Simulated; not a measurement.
`Cl[SiH]1C=C1`. Total charge 0; spin multiplicity 1.

```xyz
7

Cl   -0.606   -0.232   -2.513
Si    0.431   -0.097   -0.752
C    -0.223    0.755    0.677
C    -0.283   -0.578    0.814
H     1.863   -0.196   -1.085
H    -0.527    1.600    1.283
H    -0.655   -1.251    1.577
```

Problem. List the harmonic frequencies (cm⁻¹, unscaled) at PBE0-D4/def2-TZVP. (An estimate is asked.)

Solution. The program gave: 227, 241, 520, 614, 678, 746, 825, 850, 939, 1000, 1156, 1527, 2279, 3195, 3216.

Problem. Is this a minimum?

Solution. Yes, all 15 modes are real.

Problem. Give the ideal-gas thermochemistry at 298.15 K and 1 bar (rigid rotor, harmonic oscillator; point group Cs, symmetry number 1).

Solution. Zero-point energy 107.7 kJ/mol; H(298) − E = 122.5 kJ/mol; entropy 296.7 J/(mol·K), of which translation 165.1, rotation 106.7, vibration 24.9; G(298) − E = 34.0 kJ/mol.

Problem. And at 400, 500, 600, 800 and 1000 K?

Solution. 
```
T (K)  H − E (kJ/mol)  S (J/mol/K)  G − E (kJ/mol)
  400           130.8        320.6             2.6
  500           140.3        341.8           -30.6
  600           150.8        360.8           -65.7
  800           173.8        393.9          -141.3
 1000           198.9        421.8          -222.9
```

Problem. Rotational constants (cm⁻¹)?

Solution. 0.5046, 0.08981, 0.08817.

Wall-clock times of runs on this molecule (7 atoms): PBE0-D4/def2-TZVP relaxation, 24 s; PBE0-D4/def2-TZVP vibrational analysis, 92 s. They ran on 2 threads of Arm Neoverse V1. The hosts were shared, and the program was a development build.
